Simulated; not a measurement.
`C=C[O][AlH][SnH3]` + `C[SiH2]F` → `C=C[O][AlH2]` + `C[SiH](F)[SnH3]`  (redistribution)

Computed with an electronic-structure code on PBE0-D4/def2-TZVP structures; ΔE is electronic, products minus reactants. CCSD(T)/CBS adds triple-zeta CCSD(T) − MP2 to the extrapolated MP2 energy (def2 sets, frozen cores). DFT in def2-TZVPP. B3LYP here is the variant with VWN-RPA as its local correlation; programs differ in this. Elements past krypton have def2 core potentials. For Sn outer-core shells are correlated without core-valence functions, which leaves a few kJ/mol of doubt a bond. One conformer a species, not always the lowest.

`C=C[O][AlH][SnH3]`:

Cartesian coordinates in Å:
```
C 2.273 -0.643 -1.608
C 1.857 0.412 -0.919
O 0.679 0.520 -0.281
Al -0.278 -0.500 0.691
Sn -2.631 0.545 1.293
H 3.238 -0.618 -2.095
H 1.671 -1.539 -1.709
H 2.466 1.311 -0.843
H 0.319 -1.898 1.139
H -3.670 -0.584 2.051
H -2.473 1.865 2.370
H -3.450 1.130 -0.088
```

`C[SiH2]F`:

Cartesian coordinates in Å:
```
C 0.515 0.825 -0.152
Si -0.488 -0.710 0.118
F 0.432 -1.831 0.804
H 1.368 0.627 -0.805
H -0.101 1.597 -0.624
H 0.889 1.222 0.794
H -1.633 -0.460 1.029
H -0.982 -1.270 -1.165
```

`C=C[O][AlH2]`:

Z-matrix (Å, degrees):
```
C
C 1 1.326
H 1 1.081 2 119.7
H 1 1.083 2 121.3 3 -180.0
O 2 1.345 1 123.4 3 180.0
H 2 1.091 1 120.9 3 -0.0
Al 5 1.700 2 134.4 1 179.7
H 7 1.574 5 115.6 2 180.0
H 7 1.581 5 118.1 2 -0.0
```

`C[SiH](F)[SnH3]`:

```xyz
11

C     1.551   -0.918   -0.232
Si    0.614    0.558    0.400
F     1.178    1.879   -0.328
Sn   -1.907    0.398   -0.074
H     1.400   -1.057   -1.305
H     2.622   -0.805   -0.044
H     1.209   -1.822    0.280
H     0.857    0.736    1.857
H    -2.208    0.190   -1.744
H    -2.743    1.791    0.449
H    -2.573   -0.950    0.741
```

| level | ΔE (kcal/mol) | difference from CCSD(T)/CBS |
| --- | --- | --- |
| PBE-D4 | 6.2 | -1.3 |
| B3LYP-D4 | 6.4 | -1.1 |
| ωB97M-V | 6.5 | -1.0 |
| PBE | 6.6 | -0.9 |
| B3LYP | 7.0 | -0.5 |
| SCS-MP2/def2-TZVPP | 7.5 | 0.0 |
| CCSD(T)/def2-TZVPP | 7.6 | 0.1 |
| HF/def2-QZVPP | 8.2 | 0.7 |
| SCS-MP2/def2-QZVPP | 7.4 | -0.1 |
| MP2/CBS(def2) | 7.3 | -0.2 |
| CCSD(T)/CBS | 7.5 | 0 |

Largest T1 diagnostic among the species: 0.014.

CCSD(T)/CBS has its own doubt, a few kJ/mol and more with outer-core shells, so smaller differences from it don't rank the levels.

Wall-clock times of runs on species here (8 to 12 atoms): PBE-D4/def2-TZVPP single point (4 runs), 1.8 to 2.8 s each on 2 to 4 threads, plus one NVIDIA H100 GPU for one of the runs; B97M-V/def2-TZVPP single point (2 runs), 5 to 10 s each on 2 threads; MP2/def2-QZVPP single point (4 runs), 5 to 22 s each on 2 to 4 threads, plus one NVIDIA H100 GPU for one of the runs; PBE0-D4/def2-TZVP vibrational analysis (2 runs), 59 s to 2.1 min each on 2 threads. They ran on various AMD EPYC and Arm Neoverse processors (where recorded). Some hosts and some GPUs were shared, and the program was a development build.
